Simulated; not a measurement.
Program: an electronic-structure code. Geometries: PBE0-D4/def2-TZVP. ΔE: electronic, gas phase. CBS: MP2 limit from def2 TZ/QZ plus the TZ coupled-cluster correction, frozen cores. Functionals use def2-TZVPP. B3LYP here is the variant with VWN-RPA as its local correlation; programs differ in this. Elements past krypton have def2 core potentials. For Br, In outer-core shells are correlated without core-valence functions, which leaves a few kJ/mol of doubt a bond. Scalar relativity is left out up to krypton. One conformer a species, not always the lowest.

Consider the substitution at a C–Br bond: `CCBr` + `[OH][InH2]` → `CC[O][InH2]` + HBr.

(1) Is it downhill or uphill in electronic energy at CCSD(T)/CBS, and by how much? (Estimate.)

(2) What do these levels give: LDA (SPW92), revPBE-D4, BLYP-D4, r2SCAN-D4, B3LYP, LC-ωPBE, CCSD/def2-SVP, HF/def2-TZVPP, MP2/def2-TZVPP, CCSD(T)/def2-TZVPP, MP2/def2-QZVPP, CCSD/CBS(def2)? (Best estimate.)

Largest T1 diagnostic among the species: 0.017.

Results:

(1) Computed: Uphill: ΔE = +0.45 eV.

(2) The calculation gave: LDA (SPW92) 0.32, revPBE-D4 0.43, BLYP-D4 0.40, r2SCAN-D4 0.42, B3LYP 0.45, LC-ωPBE 0.42, CCSD/def2-SVP 0.14, HF/def2-TZVPP 0.43, MP2/def2-TZVPP 0.50, CCSD(T)/def2-TZVPP 0.42, MP2/def2-QZVPP 0.51, CCSD/CBS(def2) 0.45 eV.

The D4 term adds −0.04 eV with B3LYP and −0.03 eV with PBE0; it sums over pairs of atoms, weighted by their polarisabilities, and B3LYP, whose exchange is more repulsive, gets the larger term. At CCSD(T), def2-SVP lies −0.31 eV from the extrapolated value and def2-TZVPP −0.02 eV. Leaving LDA and LC-ωPBE aside and taking each functional with its dispersion term where it has one, the values, not all of them listed here, spread over 0.09 eV, from CAM-B3LYP-D4 to PBE-QIDH. LDA lies −0.14 eV from PBE without D4.

Wall-clock times of runs on species here (2 to 11 atoms): LC-wPBE/def2-TZVPP single point (3 runs), 0.55 to 4.1 s each; CCSD(T)/def2-SVP single point (4 runs), 0.45 to 11 s each; PBE0-D4/def2-TZVPP single point (4 runs), 0.5 to 4.4 s each; r2SCAN-D4/def2-TZVPP single point (4 runs), 1.1 to 6.5 s each; PBE0-D4/def2-TZVP relaxation (4 runs), 2.5 to 29 s each; PBE0-D4/def2-TZVP vibrational analysis (4 runs), 3.5 s to 5.3 min each. They ran on 2 threads of AMD EPYC 7R13 (where recorded). Some hosts were shared, so the times are rough. The program was a development build.
